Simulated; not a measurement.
Input:

Input:
```yaml
crystal:
  periodic: [false, false, false]
  atoms:
    - {symbol: C, position_ang: [-0.70135988, 0.09443554, 0.00755393]}
    - {symbol: N, position_ang: [0.53274901, -0.32205473, -0.03424666]}
    - {symbol: H, position_ang: [-0.76010881, 1.24268472, 0.13805788]}
    - {symbol: H, position_ang: [1.23902506, 0.44508517, 0.05634518]}
basis:
  gaussian:
    orbitals: cc-pVDZ
total_charge: -1
magnetization: {spin_polarized: false}
correlation: {method: ccsdt_q, electrons: outside_noble_gas}
```

### Question
Predict the final energy.

### Answer
-93.68997 Eh (CCSDT(Q)/cc-pVDZ). The basis has 38 functions.
